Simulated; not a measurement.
Kinetic energies: the exact non-interacting value of the Kohn-Sham orbitals and orbital-free approximations, in hartree. Species: K [Ar] 4s1; Am+ [Rn] 5f7 7s1; P4+ [Ne] 3s1; Tc2+ [Kr] 4d5; Cu [Ar] 3d10 4s1. Calculated with a radial shooting solver on a logarithmic mesh with Libxc functionals: non-relativistic Kohn-Sham, PBE, spin-polarised, spherical densities, point nucleus. Every spin shell is full or empty, so the densities are truly spherical. Functionals are evaluated on that one density, not self-consistently.

| functional | K | Am+ | P4+ | Tc2+ | Cu |
|---|---|---|---|---|---|
| exact | 599.071 | 27694.8 | 336.633 | 4203.72 | 1639.11 |
| Thomas-Fermi | 557.22 | 26490 | 311.73 | 3971.3 | 1533.3 |
| von Weizsacker | 344.55 | 9252.6 | 211.76 | 1837.7 | 818.53 |
| TF + vW/9 | 595.50 | 27518 | 335.26 | 4175.5 | 1624.3 |
| LC94 | 599.85 | 27707 | 337.46 | 4207.1 | 1636.8 |
| APBEK | 600.57 | 27712 | 337.87 | 4209.8 | 1638.3 |
| revAPBEK | 602.49 | 27746 | 339.16 | 4218.0 | 1642.3 |
| Perdew 92 | 595.57 | 27520 | 335.31 | 4175.9 | 1624.4 |
| Pearson | 590.66 | 27480 | 331.24 | 4163.5 | 1617.1 |
| LKT | 769.84 | 31830 | 444.99 | 5060.2 | 2026.6 |
| PG1 | 736.47 | 30913 | 424.95 | 4878.6 | 1946.1 |
| DePristo-Kress | 599.41 | 27643 | 337.22 | 4201.3 | 1635.5 |
| Ernzerhof | 598.75 | 27570 | 337.77 | 4188.4 | 1630.7 |

Cost: 5 timed runs behind this needed 0.08 to 0.23 s of wall time each (median 0.14 s), on one thread (processor not recorded).
